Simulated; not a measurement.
`[F][Ge]([F])([Cl])[SeH]` + `FC1C=N1` → `FC1([SeH])C=N1` + `[F][GeH]([F])[Cl]` at 700 K and 1 bar (formal exchange of groups at the Se–Ge bond).

Computed with an electronic-structure code on PBE0-D4/def2-TZVP structures; ΔE is electronic, products minus reactants. CBS: MP2 limit from def2 TZ/QZ plus the TZ coupled-cluster correction, frozen cores. For Ge, Se outer-core shells are correlated without core-valence functions, which leaves a few kJ/mol of doubt a bond. Scalar relativity is left out up to krypton. Each species was taken in one conformer, which may not be the lowest.

```
                  species  CCSD(T)/CBS energy (Eh)  H − E (kJ/mol)  S (J/(mol·K))
`[F][Ge]([F])([Cl])[SeH]`              -5136.92697           106.2          474.6
                `FC1C=N1`               -231.70883           142.1          326.3
         `FC1([SeH])C=N1`              -2632.40439           151.9          406.8
      `[F][GeH]([F])[Cl]`              -2736.19042            88.4          388.8
```

H − E and S are ideal-gas, rigid-rotor, harmonic terms from PBE0-D4/def2-TZVP, for one conformer and one mirror image of each species. 1 Eh = 2625.50 kJ/mol, R = 8.31446 J/(mol·K).

Problem. By hand: ΔE, ΔH, ΔS and ΔG.

Solution. ΔE = (-2632.40439) + (-2736.19042) − (-5136.92697) − (-231.70883) = 0.04099 Eh = 107.6 kJ/mol. Δ(H − E) = 151.9 + 88.4 − 106.2 − 142.1 = -8.0, so ΔH = 99.6 kJ/mol. ΔS = 406.8 + 388.8 − 474.6 − 326.3 = -5.3 J/(mol·K). ΔG = 99.6 − 700 × (-5.3)/1000 = 103.3 kJ/mol.

Problem. By hand: the equilibrium constant, and the temperature at which ΔG would vanish if ΔH and ΔS stayed fixed.

Solution. log₁₀ K = −ΔG/(RT ln 10) = -7.7. ΔH and −TΔS have one sign here, so there is no such temperature.

The number of gas molecules stays the same, so ΔS is small and ΔH decides. A doubt of 5 kJ/mol in ΔE shifts log₁₀ K by 0.4 here. Other conformers and mirror images would add mixing entropy, several J/(mol·K) or more a flexible species. These are equilibria of isolated gas molecules and say nothing of rates. Largest T1 diagnostic: 0.012 (customary marks: 0.02 for closed shells, 0.045 for open ones).

ΔS is within the doubt of such terms, so its sign, and with it that verdict, could turn.

Wall times of runs on species here (5 to 7 atoms): PBE0-D4/def2-TZVP relaxation (4 runs), 13 to 39 s each; PBE0-D4/def2-TZVP vibrational analysis (4 runs), 44 to 93 s each. They ran on 2 to 4 threads of Arm Neoverse V1 (where recorded). Some hosts were shared, and the program was a development build.
